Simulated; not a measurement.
The numbers below are computed, except where a source is named.
Kinetic energies: the exact non-interacting value of the Kohn-Sham orbitals and orbital-free approximations, in hartree. Species: Cs+ [Xe]; Lu+ [Xe] 4f14 6s2; Tc+ [Kr] 4d5 5s1. Code: a radial shooting solver on a logarithmic mesh with Libxc functionals. Model: non-relativistic Kohn-Sham, PBE, spin-polarised, spherical densities, point nucleus. Every spin shell is full or empty, so the densities are truly spherical. Functionals are evaluated on that one density, not self-consistently.

| functional | Cs+ | Lu+ | Tc+ |
|---|---|---|---|
| exact | 7553.29 | 13851.6 | 4204.27 |
| Thomas-Fermi | 7162.9 | 13178 | 3971.9 |
| von Weizsacker | 3042.7 | 5111.7 | 1837.7 |
| TF + vW/9 | 7501.0 | 13746 | 4176.1 |
| TF + vW/5 | 7771.4 | 14201 | 4339.4 |
| LC94 | 7556.8 | 13845 | 4207.7 |
| revAPBEK | 7573.2 | 13870 | 4218.6 |
| DePristo-Kress | 7543.7 | 13817 | 4201.9 |
| Ernzerhof | 7520.8 | 13777 | 4188.9 |

Timing: 3 timed runs behind this took 0.22 to 0.32 s of wall time each, on one thread (processor not recorded).
